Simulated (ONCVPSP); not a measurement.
## Bk: one change to an ONCV potential, before and after

ONCVPSP 4.0.1 input, shortened (lines: element, Z, core and valence counts, functional; n l f; lmax; l rc ep ncon nbas qcut; lloc lpopt rc5 dvloc0; l nproj debl; icmod fcfact rcfact), PBE, fully relativistic:

```
  Bk 97.00   13    4        4      upf
    1    0    2.00
    2    0    2.00
    2    1    6.00
    3    0    2.00
    3    1    6.00
    3    2   10.00
    4    0    2.00
    4    1    6.00
    4    2   10.00
    4    3   14.00
    5    0    2.00
    5    1    6.00
    5    2   10.00
    5    3    9.00
    6    0    2.00
    6    1    6.00
    7    0    2.00
    3
    0    2.05    0.00    4    7    6.80
    1    2.60    0.00    4    9    5.20
    2    2.10    0.10    4    7    5.00
    3    1.55    0.00    4    9   12.50
    4    5    1.10    3.00
    0    3    2.40
    1    2    3.20
    2    2    2.90
    3    2    3.20
    3    2.75    1.55
```

Open shells are filled in proportion to 2j + 1.

In the d channel the program set the typed energies aside and used 0.050, 2.950 Ha (j = l + 1/2; the other j can differ).

All-electron outer shells of the reference configuration (PBE, scalar-relativistic, ld1.x):

| shell | level (eV) | outermost node (bohr) | outermost maximum (bohr) |
| --- | --- | --- | --- |
| 6s | -54.46 | 0.70 | 1.21 |
| 6p | -23.74 | 0.80 | 1.47 |
| 7s | -3.94 | 1.59 | 3.32 |
| 5f | -3.58 | 0.39 | 0.89 |

Change: scalar-relativistic.

Cutoffs: the cutoffs (Ha) at which the residual kinetic energy of the hardest occupied pseudo-wave falls to 1 and 0.1 mHa per electron; they do not see the model core or the augmentation charge, which bear on the density cutoff. Errors are all-electron minus pseudo energies relative to the spin-unpolarised reference configuration.

Q: How do hardness, ghosts and transferability respond?

A: The potential gets neither clearly harder nor softer (55 Ha and 62 Ha → 55 Ha and 62 Ha); both files keep a bound ghost (s); the lowest positive-energy flag moves from p3/2 at 14.6 eV to p at 25.7 eV; of the 3 tests that both files solve, the error grows in 3 and shrinks in 0 by more than 15 % and 0.3 meV (median size 0.9 → 14.0 meV).

```tsv
quantity	base	changed
cutoff, loose	55 Ha	55 Ha
cutoff, tight	62 Ha	62 Ha
loose cutoff by channel	s 15 Ha, p 8.0 Ha, f 55 Ha	s 15 Ha, p 5.8 Ha, f 55 Ha
bound ghosts	s	s
GHOST(+) flags under 300 eV	p3/2 at 14.6 eV, p1/2 at 64.5 eV, d5/2 at 127.5 eV, d3/2 at 138.4 eV	p at 25.7 eV, d at 133.5 eV
tests with a reliable result	3 of 4	3 of 4
error for 5f9 6s2 6p6 7s1, meV [ΔE 6.55 → 6.53 eV]	+0.9	-5.1
error for 5f9 6s2 6p6 7s0, meV [ΔE 18.74 → 18.70 eV]	+0.7	-14
error for 5f8 6s2 6p6 7s2, meV [ΔE 9.10 → 9.33 eV]	+20	+71
s: phases at 2.08 bohr within 0.05 rad from the reference energy up to (Ha; the scan ends near 5)	to the end of the scan	to the end of the scan
rms error of d²Exc/dni dnj with the model core, mHa	2.72	1.59
```

 A true bound ghost makes a file unfit for plane-wave use even where its test errors are small: the radial tests pick states by their node count and pass the ghost by.

Timing: of two timed runs behind this, the shorter took 7.9 s of wall time and the longer 11 s, on one thread (processor not recorded).
